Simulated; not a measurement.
The first iterations of a band of Cl4H2NTa + H2 (10 atoms, charge 0, multiplicity 1).

All numbers below come from RKS PBE0-D4/def2-SVP.

```yaml
movable_images: 9
climbing_image: yes
spring: 5.0 eV/Å²
optimiser: quadratic models (default)
start_path: through a guess of the saddle point
force_threshold: 0.05 eV/Å
iteration_limit: 41
end_points: relaxed
```

Image 0:

```xyz
10
Properties=species:S:1:pos:R:3
Ta -0.040 0.398 0.012
N 1.905 0.354 0.134
H 2.417 0.455 1.006
H 2.516 0.206 -0.664
Cl 0.010 0.722 2.323
Cl 0.283 0.051 -2.272
Cl -1.072 2.425 -0.344
Cl -1.233 -1.563 0.228
H 1.483 -3.106 0.715
H 2.220 -2.922 0.738
```

Image 10:

```xyz
10
Properties=species:S:1:pos:R:3
Ta -0.141 -0.405 0.165
N 2.188 -0.083 0.191
H 2.539 -0.146 1.148
H 2.453 0.832 -0.180
Cl 0.016 0.043 2.449
Cl 0.269 -1.324 -1.939
Cl 0.079 1.840 -0.521
Cl -2.317 -1.109 0.257
H 0.742 -1.828 0.665
H 2.662 -0.800 -0.360
```

| iteration | highest image above the first end (eV) | largest band force component (eV/Å) |
| --- | --- | --- |
| 1 | 4.783 | 7.122 |
| 2 | 2.426 | 3.313 |
| 3 | 1.629 | 6.317 |
| 4 | 1.309 | 1.414 |
| 5 | 1.175 | 0.759 |

Does the band converge within its limit, and where does its top end?

The forces met the threshold. It ended after 17 iterations with the highest image 0.942 eV above the first end. A vibrational analysis at the climbing image gives one clearly imaginary mode, 1291i cm⁻¹: a first-order saddle point. The orbitals stay closed-shell, which can raise the energy where a bond breaks towards radicals; this wasn't checked here.

The run took 9.9 min on 4 threads of Arm Neoverse V2, with other jobs on the host, peak memory 0.48 GiB.
